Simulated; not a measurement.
`[Cl][SnH2][GeH3]` + `C=C[SiH2]S` → `C=C[SiH2][S][GeH3]` + `[Cl][SnH3]`  (cleavage of the Ge–Sn bond)

Program: an electronic-structure code. Geometries: PBE0-D4/def2-TZVP. ΔE: electronic, gas phase. CCSD(T)/CBS adds triple-zeta CCSD(T) − MP2 to the extrapolated MP2 energy (def2 sets, frozen cores). Functionals use def2-TZVPP. def2 core potentials past Kr. For Ge, Sn outer-core shells are correlated without core-valence functions, which leaves a few kJ/mol of doubt a bond. Scalar relativity is left out up to krypton. One conformer a species, not always the lowest.

```csv
level,ΔE (eV)
PBE0-D4,-0.01
HF/def2-TZVPP,-0.02
```

Question: What does CCSD(T)/CBS give? (Estimate.)

Answer: Computed: +0.01 eV. The listed levels differ from it by -0.02, -0.03 eV.

Largest T1 diagnostic among the species: 0.012.

At CCSD(T), def2-SVP lies −0.03 eV from the extrapolated value and def2-TZVPP −0.06 eV. In def2-TZVPP, CCSD(T) changes the Hartree–Fock value by −0.03 eV (the triples alone add −0.02 eV) and MP2 changes it by −0.05 eV.

CCSD(T)/CBS has its own doubt, a few kJ/mol and more with outer-core shells, so smaller differences from it don't rank the levels.

Wall-clock times of runs on species here: PBE0-D4/def2-TZVP vibrational analysis (4 runs), 15 s to 3.6 min each. They ran on 2 to 4 threads of Arm Neoverse V1 (where recorded), plus one NVIDIA H100 GPU for one of the runs. Some shared hosts and GPUs; development build.
